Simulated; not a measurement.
Computed order of ionisation of thorium. At each step one electron was removed from each of the four highest sub-shells of the ion before, moves of one valence electron (up to charge 6) and the configuration listed by NIST were tried, and the lowest configuration was kept. Calculated with a radial shooting solver on a logarithmic mesh with Libxc functionals: scalar-relativistic Kohn-Sham, r2SCAN, spin-polarised, spherical densities, finite nucleus; meta-GGA in the generalised Kohn-Sham scheme; Fermi nuclear charge, rms radius of each element as measured or else 0.836 A^(1/3) + 0.57 fm. Open shells are filled with parallel spins first.

Th: lowest configuration found [Rn] 6d3 7s1; NIST configuration [Rn] 6d2 7s2 lies 0.284 eV higher; margin to the next tried (eV) 0.284; IE (eV) 6.092; NIST IE (eV) 6.307; kind exp.
Th+: lowest configuration found [Rn] 6d2 7s1; NIST configuration [Rn] 6d1 7s2 lies 0.787 eV higher; margin to the next tried (eV) 0.422; IE (eV) 12.258; NIST IE (eV) 12.1; kind exp.
Th2+: lowest configuration found [Rn] 5f1 6d1; NIST configuration same; margin to the next tried (eV) 0.365; IE (eV) 17.454; NIST IE (eV) 18.32; kind semi-emp.
Th3+: lowest configuration found [Rn] 5f1; NIST configuration same; margin to the next tried (eV) 1.976; IE (eV) 28.790; NIST IE (eV) 28.65; kind exp.
Th4+: lowest configuration found [Rn]; NIST configuration same; margin to the next tried (eV) 19.588; IE (eV) 61.176; NIST IE (eV) 58; kind theory
Th5+: lowest configuration found [Hg] 6p5; NIST configuration same; margin to the next tried (eV) 24.456; IE (eV) 72.550; NIST IE (eV) 69; kind theory
Th6+: lowest configuration found [Hg] 6p4; NIST configuration same; margin to the next tried (eV) 25.361; IE (eV) 83.803; NIST IE (eV) 82; kind theory
Th7+: lowest configuration found [Hg] 6p3; NIST configuration same; margin to the next tried (eV) 26.443; IE (eV) 100.66; NIST IE (eV) 95; kind theory
Th8+: lowest configuration found [Hg] 6p2; NIST configuration same; margin to the next tried (eV) 21.868; IE (eV) 113.21; NIST IE (eV) 118; kind theory
Th9+: lowest configuration found [Hg] 6p1; NIST configuration same; margin to the next tried (eV) 24.023; IE (eV) 125.52; NIST IE (eV) 133; kind theory
Th10+: lowest configuration found [Hg]; NIST configuration same; margin to the next tried (eV) 26.791; IE (eV) 167.67; NIST IE (eV) 165; kind theory
Th11+: lowest configuration found [Xe] 4f14 5d10 6s1; NIST configuration same; margin to the next tried (eV) 61.039; IE (eV) 184.44; NIST IE (eV) 181; kind theory
Th12+: lowest configuration found [Xe] 4f14 5d10; NIST configuration same; margin to the next tried (eV) 62.562; IE (eV) 266.35; NIST IE (eV) 262; kind theory
Th13+: lowest configuration found [Xe] 4f14 5d9; NIST configuration same; margin to the next tried (eV) 105.49; IE (eV) 290.10; NIST IE (eV) 285; kind theory

Reference values: NIST Atomic Spectra Database (exp. = measured, semi-emp. = semi-empirical, theory = theoretical value adopted there). Open shells are spherical and high-spin; term and fine-structure splittings are not resolved. Spin-orbit splitting is averaged out at the scalar-relativistic level. Tried without a valid solution: [Rn] 5f1 6d3.

Beside tabulated values, note that scalar-relativistic runs lack spin-orbit coupling.

Timing: 15 timed runs behind this took 0.19 to 0.27 s of wall time each (median 0.24 s), on one thread (processor not recorded).
